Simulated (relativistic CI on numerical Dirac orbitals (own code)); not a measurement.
# Cf⁸⁷⁺: computed level list

Method of calculation: Dirac-Coulomb-Breit CI, separate exchange-only KLI orbitals for each configuration, a model potential for QED, unscaled Slater integrals (own radial code, finite nucleus).

Configurations in the expansion (outside the closed core [Ne]): 3s, 3p, 3d, 4s, 4p, 4d, 4f, 5s, 5p, 5d, 5f, 5g, 6s, 6p, 6d, 7s, 7p. Levels of other configurations are missing.

The lowest level is 3s 2S_1/2, with 100 % of that term; Hund's rules for 3s give 2S with J = 1/2, in agreement.

```
No.  Configuration  Term    J  E (10³ cm⁻¹)    %  Landé g  Lifetime (s)
  1             3s    2S  1/2           0.0  100    1.964              
  2             3p   2P°  1/2        2057.9  100    0.628      1.23e-11
  3             3p   2P°  3/2       14069.7  100    1.307      3.32e-14
  4             3d    2D  3/2       16201.0  100    0.773      4.53e-14
  5             3d    2D  5/2       18672.3  100    1.176      1.01e-12
  6             4s    2S  1/2       53189.6  100    1.982      3.38e-15
  7             4p   2P°  1/2       54026.4  100    0.645      2.87e-15
  8             4p   2P°  3/2       58939.3  100    1.319      7.74e-15
  9             4d    2D  3/2       59745.1  100    0.785      2.74e-15
 10             4d    2D  5/2       60812.8  100    1.187      2.40e-15
 11             4f   2F°  5/2       61202.8  100    0.843      1.12e-15
 12             4f   2F°  7/2       61675.4  100    1.130      1.18e-15
 13             5s    2S  1/2       76611.6  100    1.990      4.38e-15
 14             5p   2P°  1/2       77026.6  100    0.653      3.68e-15
 15             5p   2P°  3/2       79487.4  100    1.325      8.85e-15
 16             5d    2D  3/2       79880.7  100    0.790      3.59e-15
 17             5d    2D  5/2       80430.6  100    1.192      3.29e-15
 18             5f   2F°  5/2       80625.7  100    0.848      2.12e-15
 19             5f   2F°  7/2       80869.1  100    1.135      2.24e-15
 20             5g    2G  7/2       80894.9  100    0.880      3.75e-15
 21             5g    2G  9/2       81038.1  100    1.103      3.83e-15
 22             6s    2S  1/2       88915.1  100    1.994      6.29e-15
 23             6p   2P°  1/2       89149.4  100    0.657      5.28e-15
 24             6p   2P°  3/2       90550.6  100    1.328      1.17e-14
 25             6d    2D  3/2       90772.2  100    0.793      5.17e-15
 26             6d    2D  5/2       91090.6  100    1.194      4.87e-15
 27             7s    2S  1/2       96157.0  100    1.996      9.04e-15
 28             7p   2P°  1/2       96301.9  100    0.660      7.75e-15
 29             7p   2P°  3/2       97173.4  100    1.329      1.62e-14
```

Energies count from the lowest computed level; ° marks odd parity; lifetimes are radiative, by E1, M1, E2, M2 decay to levels of this space only.

The mean weight of the leading LS term, summed over parents, in these 29 levels is 100 %, and that of the leading jj configuration (from the same eigenvectors) 100 %.

At this charge energies of transitions that change n are usually good to better than 1 %, and those within a shell (Δn = 0) to a few per cent.

Run time: the run behind this needed 0.98 s of wall time on one thread (processor not recorded).
